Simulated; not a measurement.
Results of a calculation; reference values are marked as such.
All-electron atom: Sb4+ in [Kr] 4d10 5s0.5 4f0.5 (fractional occupations, a model configuration). Level of theory: scalar-relativistic Kohn-Sham, r2SCAN, spin-polarised, spherical densities, finite nucleus; open shells are filled with parallel spins first (spin-orbit coupling, left out, can overturn this in heavy ions); meta-GGA in the generalised Kohn-Sham scheme; Fermi nuclear charge, rms radius 4.6802 fm (a radial shooting solver on a logarithmic mesh with Libxc functionals).

Radial electron density D(r) = 4 pi r^2 rho(r):

r (bohr),D(r) (e/bohr),spin D(r)
0.003642,14.19,0.00223
0.004858,21.39,0.00330
0.006531,31.24,0.00469
0.008711,42.73,0.00612
0.01171,54.70,0.00715
0.01562,63.39,0.00693
0.021,65.87,0.00473
0.02801,61.78,0.00125
0.03766,57.16,-0.000412
0.05023,61.85,0.00433
0.067,76.34,0.0138
0.09007,84.73,0.0138
0.1201,73.03,-0.00434
0.1615,59.15,-0.0104
0.2154,65.86,0.0202
0.2896,67.28,0.0268
0.3863,41.14,0.0110
0.5194,21.74,0.0747
0.6927,24.65,0.0821
0.9239,21.87,0.0287
1.242,10.45,0.253
1.657,3.208,0.521
2.228,0.8008,0.444
2.971,0.2471,0.225
3.994,0.08471,0.0843
5.327,0.01922,0.0192
7.163,0.001458,0.00146

D(r) has 4 maxima, at r = 0.0199, 0.0879, 0.257, 0.756 bohr, and minima at 0.0389, 0.168, 0.549 bohr, inside which lie 1.99, 11.17, 28.97 electrons.

Run time: the calculation behind this needed 0.2 s on one thread (processor not recorded).
